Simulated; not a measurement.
Reactions of CH6O3Si2 (`O=CO[SiH2][SiH2]O`).

Program: an electronic-structure code. Geometries: PBE0-D4/def2-TZVP. ΔE: electronic, gas phase. CCSD(T)/CBS adds triple-zeta CCSD(T) − MP2 to the extrapolated MP2 energy (def2 sets, frozen cores). This one scheme is used for every species. For Br, Ge, Se outer-core shells are correlated without core-valence functions, which leaves a few kJ/mol of doubt a bond. Scalar relativity is left out up to krypton. One conformer a species, not always the lowest.

Problem. Order these by ΔE at CCSD(T)/CBS, lowest first. (Estimate.)
A. `O=CO[SiH2][SiH2]O` + `OC(F)F` → `O[SiH2]C(O)(F)F` + `O=CO[SiH3]`
B. `O=CO[SiH2][SiH2]O` + `[SiH3]C[SeH]` → `O=CC([SiH3])[SeH]` + `O[SiH2][SiH2]O`
C. `O=CO[SiH2][SiH2]O` + `[SiH3]Cl` → `O[SiH2][SiH2][SiH2]Cl` + `O=CO`
D. `O=CO[SiH2][SiH2]O` + `[OH][GeH3]` → `O[SiH2][O][GeH3]` + `O=CO[SiH3]`
E. `O=CO[SiH2][SiH2]O` + `C#C[SiH3]` → `C#C[SiH2]C=O` + `O[SiH2][SiH2]O`
F. `O=CO[SiH2][SiH2]O` + `N=C(N)S` → `N=C(S)N[SiH2]O` + `O=CO[SiH3]`
G. `O=CO[SiH2][SiH2]O` + `FCC1CO1` → `O[SiH2][SiH2]F` + `O=COCC1CO1`
H. `O=CO[SiH2][SiH2]O` + HBr → `O[SiH2][SiH2]Br` + `O=CO`

Solution. D (-126.7 kJ/mol), F (-56.9 kJ/mol), G (-40.3 kJ/mol), H (-5.6 kJ/mol), A (+30.6 kJ/mol), B (+50.0 kJ/mol), E (+66.9 kJ/mol), C (+85.2 kJ/mol).

Largest T1 diagnostic: 0.016, for `O=CO`.

Wall-clock times of runs on species here: PBE0-D4/def2-TZVP vibrational analysis (15 runs), 3.5 s to 4.1 min each. They ran on 2 to 4 threads of various AMD EPYC, Arm Neoverse and Intel Xeon processors (where recorded). Some shared hosts; development build.
